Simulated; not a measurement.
Th, 90 electrons, occupied as [Rn] 6d2 7s2 (the NIST ground configuration). Calculated with a radial shooting solver on a logarithmic mesh with Libxc functionals: Dirac Kohn-Sham, LDA (Slater exchange, Perdew-Wang correlation), spin-unpolarised, spherical densities, point nucleus; open shells are shared between the two j in proportion to 2j + 1.

X-ray form factor f0, the Fourier transform of the density (f0(0) = 90):

sin(theta)/lambda (1/angstrom)  f0 (electrons)
0.05                                    88.136
0.1                                     83.929
0.15                                    79.310
0.2                                     74.931
0.25                                    70.823
0.3                                     66.985
0.4                                     60.150
0.5                                     54.296
0.6                                     49.186
0.8                                     40.790
1                                       34.404
1.25                                    28.266
1.5                                     23.459
2                                       17.174

The run behind this took 0.26 s of wall time on one thread (processor not recorded).
